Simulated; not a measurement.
The cluster HfSi5. Total charge 0; singlet. Geometry relaxed at PBE0-D4/def2-SVP.

```tsv
atom	x (Å)	y (Å)	z (Å)
Hf1	1.351	-1.449	-0.052
Si2	-1.120	-0.565	-0.338
Si3	-0.288	-1.105	1.872
Si4	0.724	0.421	-1.601
Si5	-1.168	1.790	-0.664
Si6	0.501	0.908	0.782
```

In the def2 sets Hf takes a core potential; there is no spin–orbit coupling. The structure comes from a short search, and lower isomers may exist.

Q: Estimate the harmonic wavenumbers at RKS PBE0-D4/def2-SVP (unscaled). Is this a minimum?

A: 91, 169, 231, 236, 276, 321, 328, 354, 378, 407, 434, 478 cm⁻¹. Yes, no mode is imaginary beyond noise. Zero-point energy 22.1 kJ/mol. It took 75 s on 4 threads of Arm Neoverse V2 on a shared host.
